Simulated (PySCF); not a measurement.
Geometry (Å), atoms numbered from 1 in this order:
```xyz
18

F     2.8526    0.0641    0.8881
C     2.0030    0.7049    0.0511
F     2.1762    2.0362    0.2284
C     0.5819    0.3332    0.3898
C     0.2654   -1.1530    0.2616
F     0.7826   -1.6206   -0.9318
C    -1.2593   -1.2120    0.2248
C    -1.7361    0.1815   -0.2356
C    -0.4764    1.0075   -0.4766
F    -0.0982    0.9180   -1.8021
H     2.2691    0.4506   -0.9857
H     0.4078    0.6338    1.4374
H     0.7138   -1.7546    1.0670
H    -1.5641   -2.0224   -0.4517
H    -1.6506   -1.4588    1.2227
H    -2.3307    0.1572   -1.1594
H    -2.3547    0.6652    0.5348
H    -0.5982    2.0769   -0.2447
```

Geometry: PBE0-D3(BJ)/def2-SVP; GIAO shifts from PySCF 2.14.0 with density-fitted response routines, gas phase, non-relativistic, averaged over equivalent atoms.

At PBE0/pcSseg-1 (210 basis functions, 26 s wall time on 1 thread of an Intel Xeon 6975P-C, shared host):
| atoms | δ (ppm) |
| --- | --- |
| F1/F3 | -141.6 |
| F6/F10 | -206.1 |
| C2 | 118.2 |
| C5/C9 | 95.3 |
| C4 | 56.7 |
| C7/C8 | 33.9 |
| H11 | 6.28 |
| H13/H18 | 5.03 |
| H14/H16 | 2.35 |
| H15/H17 | 1.81 |
| H12 | 1.52 |

Shifts are taken against calculated references (same method and geometry level): ¹⁹F (σref 177.25) vs CFCl3; TMS for ¹³C (σref 184.41), ¹H (σref 31.27).

Q: What do these become at CAM-B3LYP/pcSseg-1?

A: 
```json
{"atoms": "F1/F3", "δ at CAM-B3LYP/pcSseg-1": "-131.8", "change": "+9.8"}
{"atoms": "F6/F10", "δ at CAM-B3LYP/pcSseg-1": "-198.9", "change": "+7.2"}
{"atoms": "C2", "δ at CAM-B3LYP/pcSseg-1": "120.2", "change": "+2.0"}
{"atoms": "C5/C9", "δ at CAM-B3LYP/pcSseg-1": "96.6", "change": "+1.3"}
{"atoms": "C4", "δ at CAM-B3LYP/pcSseg-1": "58.4", "change": "+1.7"}
{"atoms": "C7/C8", "δ at CAM-B3LYP/pcSseg-1": "34.3", "change": "+0.4"}
{"atoms": "H11", "δ at CAM-B3LYP/pcSseg-1": "6.29", "change": "+0.01"}
{"atoms": "H13/H18", "δ at CAM-B3LYP/pcSseg-1": "5.00", "change": "-0.03"}
{"atoms": "H14/H16", "δ at CAM-B3LYP/pcSseg-1": "2.34", "change": "-0.01"}
{"atoms": "H15/H17", "δ at CAM-B3LYP/pcSseg-1": "1.80", "change": "-0.01"}
{"atoms": "H12", "δ at CAM-B3LYP/pcSseg-1": "1.49", "change": "-0.03"}
```

Referencing at the same level of theory: CFCl3 for ¹⁹F (189.10 ppm); TMS for ¹³C (182.45 ppm) and ¹H (31.33 ppm).

The largest change is at F1/F3 (fluorine of a CF2 group). Cost: 210 basis functions, 33 s wall time on 1 thread of an Intel Xeon 6975P-C, shared host. The order of the carbon signals is the same at both levels.

Unscaled 19F shifts against computed CFCl3 carry errors that often reach 10 to 50 ppm.
